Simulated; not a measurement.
Species: sulfur dioxide, SO2, net charge 0, singlet state. SMILES: O=[S+][O-]
Geometry: optimised at B3LYP-D3(BJ)/def2-TZVP.

Wanted: vertical triplet-singlet gap (E(triplet) - E(singlet); each state is the SCF solution reached for its spin; for the triplet the Hartree-Fock reference is unstable and T1 is 0.025; for the singlet the Hartree-Fock reference is unstable and T1 is 0.021), in kcal/mol. Valence correlation only, unless marked. Open shells are spin-unrestricted. No spin-orbit coupling. Non-relativistic. 

```tsv
level	program	vertical triplet-singlet gap (kcal/mol)
PBE/def2-TZVPD	unnamed code	72.2
B3LYP/def2-TZVPD	unnamed code	72.3
BHLYP/def2-TZVPD	unnamed code	___
CAM-B3LYP/def2-TZVPD	unnamed code	73.0
wB97X-V/def2-TZVPD	unnamed code	74.8
B2PLYP/def2-TZVPD	unnamed code	76.7
CCSD/aug-cc-pV(D+d)Z	unnamed code	___
```

Question: Fill in the missing entries.

Answer: 
- BHLYP/def2-TZVPD, vertical triplet-singlet gap (kcal/mol): 69.8
- CCSD/aug-cc-pV(D+d)Z, vertical triplet-singlet gap (kcal/mol): 76.6
